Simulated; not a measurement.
The input for silylsilylene, HSi–SiH3, in its lowest triplet state (the ground state is a singlet), at a fixed GFN2-xTB geometry:
Input:
```yaml
crystal:
  periodic: [false, false, false]
  atoms:
    - {symbol: Si, position_ang: [0.01921758, 1.02177692, 0.66747900]}
    - {symbol: H, position_ang: [-0.43006669, 2.36503207, 0.26011259]}
    - {symbol: Si, position_ang: [0.00702078, -0.89416620, -0.51957417]}
    - {symbol: H, position_ang: [0.81894889, -0.88144975, -1.74910277]}
    - {symbol: H, position_ang: [-1.32097621, -1.35750819, -0.95874128]}
    - {symbol: H, position_ang: [0.56475699, -1.91262422, 0.37706385]}
basis:
  gaussian:
    orbitals: pcseg-2
hamiltonian:
  xc: cam_b3lyp
magnetization: {spin_polarized: true, initial_magnetization: 2}
```

Task: What <S^2> does CAM-B3LYP/pcseg-2 give?

Result: 2.005

Task: What number of basis functions does CAM-B3LYP/pcseg-2 give?

Result: 124

Task: Give the total energy at the level CAM-B3LYP/pcseg-2.

Result: -581.3202 Eh
